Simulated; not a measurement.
Reactions of `C[CH2][Ga]([Cl])[Cl]`.

Isolated molecules relaxed with PBE0-D4/def2-TZVP; ΔE leaves out vibrations. CCSD(T)/CBS is the MP2 limit (def2-TZVPP, def2-QZVPP) plus CCSD(T) − MP2 in def2-TZVPP, frozen cores. This one scheme is used for every species. def2 core potentials past Kr. For Br, Ga, Sn outer-core shells are correlated without core-valence functions, which leaves a few kJ/mol of doubt a bond. Scalar relativity is left out up to krypton. Each species was taken in one conformer, which may not be the lowest.

```
                                                                                               reaction  HF/CBS(def2) (kJ/mol)  CCSD/CBS(def2) (kJ/mol)
        `C[CH2][Ga]([Cl])[Cl]` + `C#[C][Al]([Cl])[Cl]` → `C#[C][Ga]([Cl])[Cl]` + `C[CH2][Al]([Cl])[Cl]`                     25                       31
                                    `C[CH2][Ga]([Cl])[Cl]` + ethylene → `C=[CH][Ga]([Cl])[Cl]` + ethane                    -18                      -10
                             `C[CH2][Ga]([Cl])[Cl]` + `BN[SiH2]Cl` → `[Cl][GaH][Cl]` + `BN(CC)[SiH2]Cl`                     57                       64
                                           `C[CH2][Ga]([Cl])[Cl]` + `OCS` → `CCC(O)S` + `[Cl][GaH][Cl]`                      8                       15
        `C[CH2][Ga]([Cl])[Cl]` + `F[SiH](F)[SiH](Cl)Cl` → `C[CH2][GaH][Cl]` + `F[Si](F)(Cl)[SiH](Cl)Cl`                     32                       21
                              `C[CH2][Ga]([Cl])[Cl]` + dimethylamine → `C[N](C)[Ga]([Cl])[Cl]` + ethane                    -50                      -50
            `C[CH2][Ga]([Cl])[Cl]` + `[CH3][AlH][N]=C=O` → `O=C=[N][Ga]([Cl])[Cl]` + `C[CH2][AlH][CH3]`                     94                      102
`C[CH2][Ga]([Cl])[Cl]` + `[CH3][Sn]([F])([F])[Br]` → `C[CH2][Ga]([CH3])[Cl]` + `[F][Sn]([F])([Cl])[Br]`                     68                       64
```

(1) Give the CCSD(T)/CBS values in the same order. (Estimate.)

Largest T1 diagnostic: 0.015, for `[CH3][AlH][N]=C=O`.

## Answers

(1) Computed: 31, -10, 63, 14, 21, -51, 101, 63 kJ/mol.

Wall-clock times of runs on species here (4 to 15 atoms): PBE0-D4/def2-TZVPP single point (23 runs), 0.5 to 15 s each on 2 to 4 threads, plus one NVIDIA H100 GPU for 3 of the runs; PBE0-D4/def2-TZVP vibrational analysis (20 runs), 12 s to 3.9 min each on 2 to 4 threads, plus one NVIDIA H100 GPU for one of the runs. They ran on various AMD EPYC, Arm Neoverse and Intel Xeon processors (where recorded). Some hosts and some GPUs were shared, and the program was a development build.
